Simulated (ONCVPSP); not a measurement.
# Which change was made? (Lr, ONCV)

ONCVPSP 4.0.1 input, shortened (lines: element, Z, core and valence counts, functional; n l f; lmax; l rc ep ncon nbas qcut; lloc lpopt rc5 dvloc0; l nproj debl; icmod fcfact rcfact), PBE, fully relativistic:

```
  Lr 103.00   13    6        4      upf
    1    0    2.00
    2    0    2.00
    2    1    6.00
    3    0    2.00
    3    1    6.00
    3    2   10.00
    4    0    2.00
    4    1    6.00
    4    2   10.00
    4    3   14.00
    5    0    2.00
    5    1    6.00
    5    2   10.00
    5    3   13.00
    6    0    2.00
    6    1    6.00
    6    2    1.00
    7    0    2.00
    7    1    1.00
    3
    0    1.85    0.00    4    8    5.10
    1    2.20    0.00    4    8    5.60
    2    2.50    0.00    4    8    3.30
    3    0.90    0.00    5    9   12.40
    4    5    0.85    1.00
    0    2    2.30
    1    2    2.90
    2    2    2.30
    3    2    2.50
    3    3.50    1.50
```

Open shells are filled in proportion to 2j + 1.

Cutoffs, loose and tight: the cutoffs (Ha) at which the residual kinetic energy of the hardest occupied pseudo-wave falls to 1 and 0.1 mHa per electron. They do not see the model core or the augmentation charge, which bear on the density cutoff. Test errors are all-electron minus pseudo excitation energies from the reference, over the configurations 5f14 6s2 6p6 6d0 7s2 7p1; 5f14 6s2 6p6 6d0 7s2 7p0; 5f14 6s2 6p6 6d0 7s1 7p0; 5f13 6s2 6p6 6d1 7s2 7p0; variants that change the core or the reference have their own tests.

The base gives: outcome: generated; cutoff, loose: 348 Ha; cutoff, tight: 411 Ha; bound ghosts: s, p3/2, p1/2, d3/2; GHOST(+) flags above zero: d5/2, f5/2; largest test error (meV): -66.

(1) After one change the result is: outcome: generated; cutoff, loose: 348 Ha; cutoff, tight: 411 Ha; bound ghosts: s, p3/2, d5/2, p1/2; GHOST(+) flags above zero: d3/2, f5/2; largest test error (meV): -23. Which change was it?
A. local potential polynomial inside 0.85 bohr (lpopt 5, dvloc0 4 Ha)
B. s: qcut 7.6; p: qcut 8.4; d: qcut 4.9; f: qcut 18.6
C. core [Xe] 4f14, valence charge 35; reference 5d10 5f14 6s2 6p6 7s2 7p1; waves now 6s+7s: rc 1.90 bohr, ncon 3, nbas 8, qcut 6.7 1/bohr, 2 projectors; 6p+7p: rc 2.60 bohr, ncon 5, nbas 8, qcut 6.5 1/bohr, 2 projectors; 5d: rc 0.85 bohr, ncon 4, nbas 7, qcut 11.2 1/bohr, 1 projector; 5f: rc 1.40 bohr, ncon 3, nbas 8, qcut 12.5 1/bohr, 2 projectors, debl 1 Ha; local potential polynomial inside 0.75 bohr (lpopt 5, dvloc0 -1 Ha)
D. d: qcut 4.6
E. reference 5f14 6s2 6p6 7s2; waves 6p: rc 2.20 bohr, ncon 4, nbas 8, qcut 5.6 1/bohr, 2 projectors, debl 2.9 Ha; d scattering state at 0.3 Ha: rc 2.50 bohr, ncon 4, nbas 8, qcut 3.3 1/bohr, 2 projectors, debl 2.3 Ha

Answers

(1) D. The others give: s: qcut 7.6; p: qcut 8.4; d: qcut 4.9; f: qcut 18.6 → outcome: generated; cutoff, loose: 124 Ha; cutoff, tight: 145 Ha; bound ghosts: s, p3/2, d5/2, p1/2; GHOST(+) flags above zero: d3/2; largest test error (meV): -60 | local potential polynomial inside 0.85 bohr (lpopt 5, dvloc0 4 Ha) → outcome: generated; cutoff, loose: 348 Ha; cutoff, tight: 411 Ha; bound ghosts: s, p3/2, p1/2, d3/2, f5/2; GHOST(+) flags above zero: d5/2, f7/2, f5/2; largest test error (meV): -78 | reference 5f14 6s2 6p6 7s2; waves 6p: rc 2.20 bohr, ncon 4, nbas 8, qcut 5.6 1/bohr, 2 projectors, debl 2.9 Ha; d scattering state at 0.3 Ha: rc 2.50 bohr, ncon 4, nbas 8, qcut 3.3 1/bohr, 2 projectors, debl 2.3 Ha → outcome: generated, projector energies reset by the program; cutoff, loose: 345 Ha; cutoff, tight: 410 Ha; bound ghosts: s, p3/2, p1/2, d3/2; GHOST(+) flags above zero: d5/2, f5/2; largest test error (meV): +1.3 | core [Xe] 4f14, valence charge 35; reference 5d10 5f14 6s2 6p6 7s2 7p1; waves now 6s+7s: rc 1.90 bohr, ncon 3, nbas 8, qcut 6.7 1/bohr, 2 projectors; 6p+7p: rc 2.60 bohr, ncon 5, nbas 8, qcut 6.5 1/bohr, 2 projectors; 5d: rc 0.85 bohr, ncon 4, nbas 7, qcut 11.2 1/bohr, 1 projector; 5f: rc 1.40 bohr, ncon 3, nbas 8, qcut 12.5 1/bohr, 2 projectors, debl 1 Ha; local potential polynomial inside 0.75 bohr (lpopt 5, dvloc0 -1 Ha) → outcome: generated; cutoff, loose: 74 Ha; cutoff, tight: 222 Ha; bound ghosts: s, p3/2, p1/2; GHOST(+) flags above zero: s, f7/2, f5/2; largest test error (meV): -101 over the solved tests; 1 of 4 tests not solved or not reliable.

Time and hardware: 6 timed runs behind this took 7.9 to 10 s of wall time each (median 9.8 s), on one thread (processor not recorded).
